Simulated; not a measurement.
Species: I. Configuration: [Kr] 4d10 5s2 5p5.

Method: Dirac Kohn-Sham, revPBE, spin-unpolarised, spherical densities, finite nucleus; open shells fill j = l - 1/2 first; Fermi nuclear charge, rms radius 4.75 fm; computed with a radial shooting solver on a logarithmic mesh with Libxc functionals.

Energy parts (eV):
part                       energy
total                 -193719.231
kinetic                205319.574
electron-nucleus      -470791.568
Hartree                 76701.079
exchange-correlation    -4948.316

Orbitals (lengths in bohr, moments of r in powers of bohr):
| orbital | occ. | eigenvalue (eV) | <r^4> |
|---|---|---|---|
| 1s1/2 | 2 | -32959.19 | 2.642e-06 |
| 2s1/2 | 2 | -5090.523 | 0.0004492 |
| 2p1/2 | 2 | -4775.867 | 0.0002869 |
| 2p3/2 | 4 | -4477.163 | 0.0003443 |
| 3s1/2 | 2 | -1027.393 | 0.01932 |
| 3p1/2 | 2 | -897.3378 | 0.01843 |
| 3p3/2 | 4 | -841.1191 | 0.02122 |
| 3d3/2 | 4 | -612.1391 | 0.01730 |
| 3d5/2 | 6 | -600.3182 | 0.01808 |
| 4s1/2 | 2 | -180.3083 | 0.5639 |
| 4p1/2 | 2 | -134.9347 | 0.7059 |
| 4p3/2 | 4 | -124.0048 | 0.8152 |
| 4d3/2 | 4 | -51.1110 | 1.656 |
| 4d5/2 | 6 | -49.3990 | 1.745 |
| 5s1/2 | 2 | -17.2650 | 30.09 |
| 5p1/2 | 2 | -7.6839 | 74.97 |
| 5p3/2 | 3 | -6.6919 | 93.26 |

The highest occupied level is 5p3/2 at -6.692 eV. The density falls to 0.001 e/bohr^3 at r = 4.51 bohr. For comparison, the ionisation energy in NIST's Atomic Spectra Database is 10.451 eV (measured). In exact Kohn-Sham theory the highest level is minus the ionisation energy, but local and semilocal functionals leave it too shallow, through self-interaction and a potential that decays too fast; potentials with the right tail come closer. The electron density at the nucleus is 2.492e+05 e/bohr^3.

Beside tabulated values, note that spin-unpolarised runs miss the spin-polarisation part of the exchange energy of open shells.

Run time: the run behind this took 0.14 s of wall time on one thread (processor not recorded).
